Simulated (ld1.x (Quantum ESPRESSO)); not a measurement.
# Building the TM potential for Tc (Z = 43) (LDA (PZ), scalar-relativistic).

ld1.x (Quantum ESPRESSO) 7.5 was run on this input:

```
&input
   title='Tc', zed=43., rel=1, dft='PZ', iswitch=3,
   config='[Kr] 4d5 5s1 5p0',
   nld=3, rlderiv=3.85, eminld=-3.0, emaxld=5.0, deld=0.02
 /
 &inputp
   pseudotype=2, tm=.true., lloc=0,
   nlcc=.true., new_core_ps=.true.,
   file_pseudopw='Tc.UPF', file_wfcaegen='ae.wfc', file_wfcncgen='nc.wfc', file_beta='beta', file_chi='chi'
 /
3
5P  2  1   0.00   0.00  3.55  3.55  0.0
4D  3  2   5.00   0.00  2.15  2.15  0.0
5S  1  0   1.00   0.00  2.70  2.70  0.0
 &test
   configts(1)='4d5 5s1 5p0'
 /
```

Command:

```bash
ld1.x < Tc.in > Tc.out
```

Resulting log (shortened: banner, matrices, multipoles, cross overlaps and the repeated all-electron block are left out):

```
Program LD1 v.7.5
     --------------------------- All-electron run ----------------------------

     Tc
     scalar relativistic calculation

     atomic number is 43.00
     dft =PZ   lsd =0 sic =0 latt =0  beta=0.20 tr2=1.0E-14
     Exchange-correlation= PZ
                           (   1   1   0   0   0   0   0)
     mesh =1231 r(mesh) = 100.86670 a.u. xmin = -7.00 dx = 0.01250
     1 Ry =  13.60569312 eV, c = 137.03599908

     n l     nl                  e(Ry)          e(Ha)          e(eV)
     1 0     1S 1( 2.00)     -1532.3087      -766.1544    -20848.1223
     2 0     2S 1( 2.00)      -219.1499      -109.5749     -2981.6860
     2 1     2P 1( 6.00)      -196.3392       -98.1696     -2671.3308
     3 0     3S 1( 2.00)       -38.5929       -19.2965      -525.0838
     3 1     3P 1( 6.00)       -31.1054       -15.5527      -423.2101
     4 0     4S 1( 2.00)        -5.9553        -2.9776       -81.0254
     4 1     4P 1( 6.00)        -3.8986        -1.9493       -53.0426
     3 2     3D 1(10.00)       -18.9476        -9.4738      -257.7950
     4 2     4D 1( 5.00)        -1.0515        -0.5258       -14.3066
     5 0     5S 1( 1.00)        -0.8619        -0.4309       -11.7266
     5 1     5P 1( 0.00)        -0.5208        -0.2604        -7.0859

     final scf error:  8.8E-15 reached in  23 iterations

     Etot =   -8561.894968 Ry,   -4280.947484 Ha, -116490.515486 eV

     Ekin =    8838.369943 Ry,    4419.184971 Ha,  120252.149147 eV
     Encl =  -20619.771699 Ry,  -10309.885849 Ha, -280546.285997 eV
     Eh   =    3466.765114 Ry,    1733.382557 Ha,   47167.742274 eV
     Exc  =    -247.258326 Ry,    -123.629163 Ha,   -3364.120911 eV

     normalization and overlap integrals

     s(1S/1S) =  1.000000  <r> =   0.0343  <r2> =    0.0016  r(max) =   0.0224
     s(2S/2S) =  1.000000  <r> =   0.1498  <r2> =    0.0264  r(max) =   0.1257
     s(2P/2P) =  1.000000  <r> =   0.1304  <r2> =    0.0208  r(max) =   0.1004
     s(3S/3S) =  1.000000  <r> =   0.4162  <r2> =    0.1984  r(max) =   0.3730
     s(3P/3P) =  1.000000  <r> =   0.4169  <r2> =    0.2023  r(max) =   0.3638
     s(4S/4S) =  1.000000  <r> =   1.0566  <r2> =    1.2662  r(max) =   0.9525
     s(4P/4P) =  1.000000  <r> =   1.1714  <r2> =    1.5742  r(max) =   1.0266
     s(3D/3D) =  1.000000  <r> =   0.3993  <r2> =    0.1914  r(max) =   0.3092
     s(4D/4D) =  1.000000  <r> =   1.6753  <r2> =    3.3995  r(max) =   1.2697
     s(5S/5S) =  1.000000  <r> =   3.0055  <r2> =   10.2140  r(max) =   2.6216
     s(5P/5P) =  1.000000  <r> =   3.7659  <r2> =   16.1142  r(max) =   3.2424

     ------------------------ End of All-electron run ------------------------

     --------------------- Generating NC pseudopotential ---------------------

      Generating local pot.: lloc=0, matching radius rcloc =   2.7000

      Computing core charge for nlcc:

       r > 1.30 : true rho core
      Core charge pseudized with two Bessel functions
      Integrated core pseudo-charge :  12.06

      Wfc   5P  rcut= 3.539  Using Troullier-Martins method

      Wfc   4D  rcut= 2.146  Using Troullier-Martins method

     ------------------- End of pseudopotential generation -------------------

     Computing logarithmic derivative in   3.83845
     Computing logarithmic derivative in   3.83845
     Computing the partial wave expansion
       no projector for channel:   0
     R is outside the sphere for l=    1 j= 0.00
     R is outside the sphere for l=    2 j= 0.00

     ---------------------- Testing the pseudopotential ----------------------

     Tc
     scalar relativistic calculation

     atomic number is 43.00   valence charge is  7.00
     dft =PZ   lsd =0 sic =0 latt =0  beta=0.20 tr2=1.0E-14
     mesh =1231 r(mesh) = 100.86670 xmin = -7.00 dx = 0.01250

     n l     nl             e AE (Ry)        e PS (Ry)    De AE-PS (Ry)
     3 2     4D   1( 5.00)       -1.05152       -1.05152        0.00000
     1 0     5S   1( 1.00)       -0.86189       -0.86189        0.00000
     2 1     5P   1( 0.00)       -0.52081       -0.52081        0.00000

     eps = 8.3E-16  iter =  9

     Etot =   -8561.894968 Ry,   -4280.947484 Ha, -116490.515486 eV
     Etotps =   -42.065638 Ry,     -21.032819 Ha,    -572.332168 eV

     Ekin =      22.788038 Ry,      11.394019 Ha,     310.047051 eV
     Encl =     -29.238343 Ry,     -14.619171 Ha,    -397.807916 eV
     Ehrt =      17.301784 Ry,       8.650892 Ha,     235.402770 eV
     Ecxc =     -26.183719 Ry,     -13.091860 Ha,    -356.247652 eV
     (Ecc =     -19.229538 Ry,      -9.614769 Ha,    -261.631186 eV)
     Epseu=     -26.733399 Ry,     -13.366699 Ha,    -363.726422 eV

     ---------------------- End of pseudopotential test ----------------------
```

Generation and configuration tests took about 3.2 s on one core of a shared server CPU.

Transferability test of the new file with ld1.x, input:

```
&input
   title='Tc', zed=43., rel=1, dft='PZ', iswitch=2,
   config='[Kr] 4d5 5s1 5p0'
 /
 &test
   file_pseudo='Tc.UPF', nconf=10,
   configts(1)='4d5 5s1 5p0',
   configts(2)='4d5 5s2 5p0',
   configts(3)='4d5 5s0 5p0',
   configts(4)='4d4 5s0 5p0',
   configts(5)='4d5 5s1 5p1',
   configts(6)='4d6 5s1 5p0',
   configts(7)='4d5 5s0 5p1',
   configts(8)='4d5 5s0 5p2',
   configts(9)='4d5 5s1 5p0', lsdts(9)=1,
   configts(10)='4d5 5s2 5p0', lsdts(10)=1
 /
```

```bash
ld1.x < Tc.test.in > Tc.test.out
```

Pseudopotential blocks of its output, shortened (energy terms left out):

```
     ---------------------- Testing the pseudopotential ----------------------

     n l     nl             e AE (Ry)        e PS (Ry)    De AE-PS (Ry)
     3 2     4D   1( 5.00)       -1.05152       -1.05152        0.00000
     1 0     5S   1( 1.00)       -0.86189       -0.86189        0.00000
     2 1     5P   1( 0.00)       -0.52081       -0.52081        0.00000

     eps = 7.7E-16  iter =  9

     Etot =   -8561.894968 Ry,   -4280.947484 Ha, -116490.515486 eV
     Etotps =   -42.065638 Ry,     -21.032819 Ha,    -572.332168 eV

     ---------------------- End of pseudopotential test ----------------------

          ---------------------- Testing the pseudopotential ----------------------

     n l     nl             e AE (Ry)        e PS (Ry)    De AE-PS (Ry)
     3 2     4D   1( 5.00)       -0.50064       -0.50255        0.00191
     1 0     5S   1( 2.00)       -0.38707       -0.38652       -0.00055
     2 1     5P   1( 0.00)       -0.11212       -0.11198       -0.00015

     eps = 6.6E-16  iter = 12

     Etot =   -8562.514675 Ry,   -4281.257337 Ha, -116498.947025 eV
     Etotps =   -42.685089 Ry,     -21.342545 Ha,    -580.760224 eV
     dEtot_ae =      -0.619707 Ry
     dEtot_ps =      -0.619451 Ry,   Delta E=      -0.000256 Ry

     ---------------------- End of pseudopotential test ----------------------

          ---------------------- Testing the pseudopotential ----------------------

     n l     nl             e AE (Ry)        e PS (Ry)    De AE-PS (Ry)
     3 2     4D   1( 5.00)       -1.67112       -1.67096       -0.00016
     1 0     5S   1( 0.00)       -1.37655       -1.37903        0.00248
     2 1     5P   1( 0.00)       -0.97324       -0.97547        0.00223

     eps = 9.0E-18  iter =  7

     Etot =   -8560.777603 Ry,   -4280.388802 Ha, -116475.312963 eV
     Etotps =   -40.947162 Ry,     -20.473581 Ha,    -557.114520 eV
     dEtot_ae =       1.117365 Ry
     dEtot_ps =       1.118477 Ry,   Delta E=      -0.001112 Ry

     ---------------------- End of pseudopotential test ----------------------

          ---------------------- Testing the pseudopotential ----------------------

     n l     nl             e AE (Ry)        e PS (Ry)    De AE-PS (Ry)
     3 2     4D   1( 4.00)       -2.59913       -2.63248        0.03335  !
     1 0     5S   1( 0.00)       -2.05960       -2.06880        0.00920  !
     2 1     5P   1( 0.00)       -1.57811       -1.58302        0.00491

     eps = 2.6E-15  iter =  7

     Etot =   -8558.651465 Ry,   -4279.325732 Ha, -116446.385377 eV
     Etotps =   -38.805533 Ry,     -19.402766 Ha,    -527.976168 eV
     dEtot_ae =       3.243503 Ry
     dEtot_ps =       3.260106 Ry,   Delta E=      -0.016603 Ry

     ---------------------- End of pseudopotential test ----------------------

          ---------------------- Testing the pseudopotential ----------------------

     n l     nl             e AE (Ry)        e PS (Ry)    De AE-PS (Ry)
     3 2     4D   1( 5.00)       -0.60069       -0.60349        0.00280
     1 0     5S   1( 1.00)       -0.45535       -0.45520       -0.00015
     2 1     5P   1( 1.00)       -0.16514       -0.16503       -0.00011

     eps = 8.3E-15  iter = 14

     Etot =   -8562.232496 Ry,   -4281.116248 Ha, -116495.107792 eV
     Etotps =   -42.403113 Ry,     -21.201556 Ha,    -576.923737 eV
     dEtot_ae =      -0.337528 Ry
     dEtot_ps =      -0.337474 Ry,   Delta E=      -0.000054 Ry

     ---------------------- End of pseudopotential test ----------------------

          ---------------------- Testing the pseudopotential ----------------------

     n l     nl             e AE (Ry)        e PS (Ry)    De AE-PS (Ry)
     3 2     4D   1( 6.00)       -0.34290       -0.33273       -0.01017  !
     1 0     5S   1( 1.00)       -0.32575       -0.32893        0.00318
     2 1     5P   1( 0.00)       -0.08092       -0.08372        0.00280

     eps = 6.0E-15  iter =  9

     Etot =   -8562.578285 Ry,   -4281.289143 Ha, -116499.812489 eV
     Etotps =   -42.742327 Ry,     -21.371163 Ha,    -581.538981 eV
     dEtot_ae =      -0.683317 Ry
     dEtot_ps =      -0.676688 Ry,   Delta E=      -0.006629 Ry

     ---------------------- End of pseudopotential test ----------------------

          ---------------------- Testing the pseudopotential ----------------------

     n l     nl             e AE (Ry)        e PS (Ry)    De AE-PS (Ry)
     3 2     4D   1( 5.00)       -1.13720       -1.13923        0.00203
     1 0     5S   1( 0.00)       -0.91984       -0.92030        0.00046
     2 1     5P   1( 1.00)       -0.57183       -0.57187        0.00003

     eps = 3.3E-15  iter =  7

     Etot =   -8561.550868 Ry,   -4280.775434 Ha, -116485.833760 eV
     Etotps =   -41.721319 Ry,     -20.860660 Ha,    -567.647466 eV
     dEtot_ae =       0.344100 Ry
     dEtot_ps =       0.344319 Ry,   Delta E=      -0.000219 Ry

     ---------------------- End of pseudopotential test ----------------------

          ---------------------- Testing the pseudopotential ----------------------

     n l     nl             e AE (Ry)        e PS (Ry)    De AE-PS (Ry)
     3 2     4D   1( 5.00)       -0.68839       -0.69268        0.00430
     1 0     5S   1( 0.00)       -0.51218       -0.51247        0.00029
     2 1     5P   1( 2.00)       -0.20646       -0.20637       -0.00009

     eps = 1.4E-15  iter =  9

     Etot =   -8561.934430 Ry,   -4280.967215 Ha, -116491.052391 eV
     Etotps =   -42.104858 Ry,     -21.052429 Ha,    -572.865770 eV
     dEtot_ae =      -0.039462 Ry
     dEtot_ps =      -0.039219 Ry,   Delta E=      -0.000243 Ry

     ---------------------- End of pseudopotential test ----------------------

          ---------------------- Testing the pseudopotential ----------------------

     n l     nl             e AE (Ry)        e PS (Ry)    De AE-PS (Ry)
     3 2     4D   1( 5.00)       -1.12925       -1.12991        0.00065
     1 0     5S   1( 1.00)       -0.91355       -0.91505        0.00150
     2 1     5P   1( 0.00)       -0.55545       -0.55637        0.00093
     3 2     4D   2( 0.00)       -0.87948       -0.87302       -0.00646  !
     1 0     5S   2( 0.00)       -0.72434       -0.72088       -0.00346
     2 1     5P   2( 0.00)       -0.42000       -0.41795       -0.00205

     eps = 1.3E-15  iter =  9

     Etot =   -8562.233036 Ry,   -4281.116518 Ha, -116495.115132 eV
     Etotps =   -42.414138 Ry,     -21.207069 Ha,    -577.073747 eV
     dEtot_ae =      -0.338068 Ry
     dEtot_ps =      -0.348500 Ry,   Delta E=       0.010432 Ry

     ---------------------- End of pseudopotential test ----------------------

          ---------------------- Testing the pseudopotential ----------------------

     n l     nl             e AE (Ry)        e PS (Ry)    De AE-PS (Ry)
     3 2     4D   1( 5.00)       -0.57428       -0.57690        0.00262
     1 0     5S   1( 1.00)       -0.42062       -0.42213        0.00151
     2 1     5P   1( 0.00)       -0.12769       -0.12845        0.00076
     3 2     4D   2( 0.00)       -0.36627       -0.36286       -0.00341
     1 0     5S   2( 1.00)       -0.33565       -0.33346       -0.00218
     2 1     5P   2( 0.00)       -0.09320       -0.09290       -0.00030

     eps = 6.2E-15  iter = 10

     Etot =   -8562.771547 Ry,   -4281.385773 Ha, -116502.441948 eV
     Etotps =   -42.949774 Ry,     -21.474887 Ha,    -584.361446 eV
     dEtot_ae =      -0.876579 Ry
     dEtot_ps =      -0.884136 Ry,   Delta E=       0.007557 Ry

     ---------------------- End of pseudopotential test ----------------------
```
